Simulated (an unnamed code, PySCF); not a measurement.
C2H9AlBNO2, singlet, at the geometry of the source list, with bond 8-2 at 1.8 times its length. Base run: CASSCF(2,2)/STO-3G in PySCF.

PySCF was given this input:
```python
from pyscf import gto, scf, mcscf
import numpy

mol = gto.M(
    atom='''
B     2.037700   -0.105700    0.182900
O     1.826600   -1.444000   -0.032700
O     3.283400    0.437900    0.356700
N     0.891700    0.730000    0.206500
Al   -0.843200    0.251700   -0.016000
C    -1.946900    1.770700   -0.684100
C    -1.512900   -1.577300    0.393100
H     3.229520   -2.440840   -0.049980
H     4.015300   -0.174300    0.322600
H     1.128700    1.707800    0.333300
H    -1.672600    2.106100   -1.687700
H    -3.004800    1.501100   -0.715100
H    -1.862000    2.647100   -0.034600
H    -2.078900   -1.624000    1.328300
H    -2.183700   -1.945000   -0.389900
H    -0.684400   -2.284400    0.479100
''',
    basis='sto-3g',
    charge=0,
    spin=0,
    verbose=4,
)

mf = scf.RHF(mol)
mf.kernel()
mc = mcscf.CASSCF(mf, 2, 2)
mc.fix_spin_(ss=0.0)
mc.kernel()
occ = numpy.linalg.eigvalsh(mc.fcisolver.make_rdm1(mc.ci, mc.ncas, mc.nelecas))[::-1]
ss = mc.fcisolver.spin_square(mc.ci, mc.ncas, mc.nelecas)[0]
print('natural occupations', occ.round(4), ' <S^2>', round(ss, 4))
```

Programs used: unnamed code, PySCF; a row that names a program was run with it.

Variants of this job, named by their change:

```json
[
 {"change": "base", "ΔE vs base (mEh)": "0.000", "natural occupations": "1.65 0.35", "<S^2> of the state": "0.00"},
 {"change": "start = MP2 natural orbitals", "ΔE vs base (mEh)": "0.000", "natural occupations": "1.65 0.35", "<S^2> of the state": "0.00"},
 {"change": "code = unnamed; correction = SC-NEVPT2, all electrons", "ΔE vs base (mEh)": "-284.1", "natural occupations": "-", "<S^2> of the state": "-"},
 {"change": "active space = 8 electrons, 9 orbitals", "ΔE vs base (mEh)": "?", "natural occupations": "?", "<S^2> of the state": "0.00"},
 {"change": "active space = 8 electrons, 8 orbitals", "ΔE vs base (mEh)": "?", "natural occupations": "?", "<S^2> of the state": "0.00"},
 {"change": "fix_spin_ = off", "ΔE vs base (mEh)": "0.000", "natural occupations": "1.65 0.35", "<S^2> of the state": "0.00"},
 {"change": "correction = SC-NEVPT2", "ΔE vs base (mEh)": "-284.1", "natural occupations": "1.65 0.35", "<S^2> of the state": "0.00"},
 {"change": "solver = newton", "ΔE vs base (mEh)": "109.9", "natural occupations": "2.00 0.00", "<S^2> of the state": "0.00"},
 {"change": "state_average = 2 states", "ΔE vs base (mEh)": "139.4", "natural occupations": "-", "<S^2> of the state": "-"},
 {"change": "active space = 8 electrons, 6 orbitals", "ΔE vs base (mEh)": "?", "natural occupations": "?", "<S^2> of the state": "0.00"},
 {"change": "orbitals = fixed (CASCI); correction = SC-NEVPT2", "ΔE vs base (mEh)": "-226.2", "natural occupations": "2.00 0.00", "<S^2> of the state": "0.00"}
]
```

Task: Complete the blanks.

Result: 
- active space = 8 electrons, 9 orbitals, ΔE vs base (mEh): -41.897
- active space = 8 electrons, 9 orbitals, natural occupations: 1.99 1.98 1.98 1.66 0.34 0.02 0.02 0.01 0.00
- active space = 8 electrons, 8 orbitals, ΔE vs base (mEh): -40.045
- active space = 8 electrons, 8 orbitals, natural occupations: 1.99 1.99 1.98 1.66 0.34 0.02 0.01 0.01
- active space = 8 electrons, 6 orbitals, ΔE vs base (mEh): -17.560
- active space = 8 electrons, 6 orbitals, natural occupations: 2.00 2.00 1.99 1.66 0.34 0.01

Active orbitals are taken around the Fermi level unless the row says otherwise; CASSCF can end in different local minima, and two programs can end on different orbitals. State-averaged rows give the lowest state.
